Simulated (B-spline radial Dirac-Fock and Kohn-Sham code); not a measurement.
**Auger decay of the M3 hole in Cf⁵⁺**

System: the Cf⁵⁺ ion, configuration [Rn] 5f7, inside a Watson sphere of charge -5 and radius 1.8 Å (a model of the Madelung potential; inside it an electron's potential energy is raised by 40.0 eV).

Model: one-electron (LDA, Dirac) transition rates at Dirac-Fock energies. Program: a B-spline atomic structure program. Kinetic energies are configuration averages from the vacuum level; the two-hole energies are estimated from single-hole states.

| transition | kinetic energy (eV) | width (meV) | share (%) |
| --- | --- | --- | --- |
| M3-M5N6 | 247.3 | 2870 | 24.9 |
| M3-M5N7 | 265.9 | 3500 | 30.4 |
| M3-M5O1 | 387.8 | 338 | 2.9 |
| M3-M5O2 | 468.0 | 369 | 3.2 |
| M3-M5O3 | 554.7 | 348 | 3.0 |
| M3-N3N4 | 2754.1 | 215 | 1.9 |
| M3-N3N5 | 2817.5 | 275 | 2.4 |
| M3-N3N6 | 3210.7 | 215 | 1.9 |
| M3-N3N7 | 3227.8 | 244 | 2.1 |
| M3-N6N7 | 3983.6 | 260 | 2.3 |

Coster-Kronig rates are the weakest part of this model and often come out 1.5 to 2.5 times too large. The listed channels hold 75 % of the non-radiative rate. Summed by principal shells, of 11.5 eV in all: MMN 56.6 %, MNN 18.4 %, MMO 16.9 %, MNO 4.9 %, MMP 2.2 %, MNP 0.5 %.

Values without a named source are computed, but for edge energies of neutral atoms, which are taken from tables.
